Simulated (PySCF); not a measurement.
## [Gd(HCOO)]2+ at several levels of theory

Computed with PySCF 2.14.0 (density fitting, no spin-orbit coupling) at the geometry relaxed with BP86:

```xyz
5
[Gd(HCOO)]2+ (singlet in the valence; each metal's 4f electrons, 7 of them, lie in its core potential, out of spins and levels)
Gd    0.0000    0.0000   -0.2857
O     1.1004    0.0000    1.5748
O    -1.1004    0.0000    1.5748
C     0.0000    0.0000    2.2676
H     0.0000    0.0000    3.3844
```

| level | basis | state | HOMO (eV) | gap (eV) | charge on Gd1 (e) | population of f-type functions on Gd1 (polarisation alone where 4f lies in the core) | dipole about the centre of mass (D) | largest force component (eV/Å) |
| --- | --- | --- | --- | --- | --- | --- | --- | --- |
| BP86 | Gd lcecp-1-SVP with ECP53, O def2-SVP, C def2-SVP, H def2-SVP | singlet | -18.83 | 4.35 | 1.86 | 0.05 | 2.32 | 0.01 |
| PBE0 | the same | singlet | -20.28 | 6.59 | 1.95 | 0.05 | 2.82 | 1.19 |
| revPBE | the same | singlet | -18.67 | 4.15 | 1.85 | 0.05 | 2.32 | 0.18 |
| TPSS | the same | singlet | -18.73 | 4.40 | 1.90 | 0.05 | 2.48 | 0.26 |
| BP86 | Gd lcecp-1-TZVP with ECP53, O def2-TZVP, C def2-TZVP, H def2-TZVP | singlet | -18.71 | 4.39 | 2.03 | 0.05 | 2.27 | 0.44 |
| PBE0 | Gd def2-SVP with ECP28, O def2-SVP, C def2-SVP, H def2-SVP | octet | -20.43 | 3.55 | 1.91 | 7.03 | 1.24 | 1.98 |

In the lcecp rows the 4f levels are missing from HOMO and gap, and the state counts the valence alone.

HOMO and gap are taken over both spins. Charges are Mulliken's, which hang on the basis. The relaxation used the grid (50, 194), these runs (75, 302) or, all-electron (x2c bases, spin-free X2C Hamiltonian), (99, 590).

Question: What does CAM-B3LYP with Gd lcecp-1-SVP with ECP53, O def2-SVP, C def2-SVP, H def2-SVP give here?

Answer: state singlet, HOMO (eV) -21.62, gap (eV) 8.79, charge on Gd1 (e) 1.95, population of f-type functions on Gd1 (polarisation alone where 4f lies in the core) 0.06, dipole about the centre of mass (D) 3.00, largest force component (eV/Å) 1.25. Time: 4 s on 2 threads of Arm Neoverse V1, on a shared host, from an already converged density.

In the first row's basis the gap widens with exact exchange: 4.1 to 4.4 eV for revPBE, BP86, TPSS (none); 6.6 eV for PBE0 (a fixed share); 8.8 eV for CAM-B3LYP (rising or full at long range).

An lcecp potential fixes the number of 4f electrons, so in runs with it no electron can move into or out of that shell.

Rows with open f shells in the valence may stand above their lowest state, and their gaps can end on f levels.

Some runs are spin-contaminated.
